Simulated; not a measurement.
Reactions of Cl3ISi, SMILES `Cl[Si](Cl)(Cl)I`.

Calculated with an electronic-structure code (gas phase, PBE0-D4/def2-TZVP geometries, no zero-point term in ΔE). CCSD(T)/CBS adds triple-zeta CCSD(T) − MP2 to the extrapolated MP2 energy (def2 sets, frozen cores). This one scheme is used for every species, atoms too. Functionals use def2-TZVPP. Open shells (•) are unrestricted, without spin–orbit coupling. Spin–orbit coupling would lower the free atoms: a little for Cl. def2 core potentials past Kr. For I, Sb, Te outer-core shells are correlated without core-valence functions, so the limit isn't a true one: a few kJ/mol of doubt a bond, and 10 to 20 or more in all where bonds break to atoms. Each species was taken in one conformer, which may not be the lowest.

```tsv
reaction	B2PLYP (kcal/mol)	PBE0-D4 (kcal/mol)	r2SCAN-D4 (kcal/mol)	HF/CBS(def2) (kcal/mol)
`Cl[Si](Cl)(Cl)I` + CH₄ → `C[Si](Cl)(Cl)I` + HCl	19.1	18.6	19.4	19.0
`Cl[Si](Cl)(Cl)I` + `[SbH2][TeH]` → `Cl[Si](Cl)(Cl)[TeH]` + `[SbH2][I]`	2.1	2.1	2.1	1.5
`Cl[Si](Cl)(Cl)I` + H₂O → `O[Si](Cl)(Cl)Cl` + HI	-9.7	-6.1	-8.8	-13.9
`Cl[Si](Cl)(Cl)I` + `F[SiH2]N[SiH2]Cl` → `Cl[SiH2]N[Si](Cl)(Cl)Cl` + `F[SiH2]I`	-1.7	-2.2	-2.5	-3.3
`Cl[Si](Cl)(Cl)I` + `S[SiH2]Cl` → `Cl[SiH2]S[Si](Cl)(Cl)Cl` + HI	4.0	2.4	2.6	5.7
`Cl[Si](Cl)(Cl)I` + H₂ → `Cl[SiH](Cl)I` + HCl	15.3	16.7	17.8	10.8
`Cl[Si](Cl)(Cl)I` + `C=CS` → `C=CS[Si](Cl)(Cl)Cl` + HI	5.1	4.3	4.1	7.1
`Cl[Si](Cl)(Cl)I` → Cl• + `Cl[Si](Cl)I`•	102.5	105.2	104.3	78.9
`Cl[Si](Cl)(Cl)I` + `C=CC[SiH](F)F` → `F[Si](Cl)(Cl)I` + `C=CC[SiH](F)Cl`	-0.4	-0.2	-0.8	-1.1
`Cl[Si](Cl)(Cl)I` + `FC1O[SiH2]O1` → `F[Si](Cl)(Cl)I` + `ClC1O[SiH2]O1`	-6.3	-3.9	-5.5	-5.2
```

**Question.** Give the CCSD(T)/CBS values in the same order. (An estimate is asked.)

**Answer.** The calculation gave: 18.5, 2.2, -6.5, -1.8, 3.3, 16.7, 5.0, 109.1, 0.0, -6.2 kcal/mol.

Largest T1 diagnostic: 0.013, for `FC1O[SiH2]O1`.

Wall-clock times of runs on species here (2 to 12 atoms): PBE0-D4/def2-TZVPP single point (25 runs), 0.05 to 6 s each on 2 to 4 threads, plus one NVIDIA H100 GPU for 4 of the runs; PBE0-D4/def2-TZVP vibrational analysis (21 runs), 0.15 s to 5.9 min each on 2 to 4 threads. They ran on various AMD EPYC, Arm Neoverse and Intel Xeon processors (where recorded). Some hosts and some GPUs were shared with other jobs. The program was a development build.
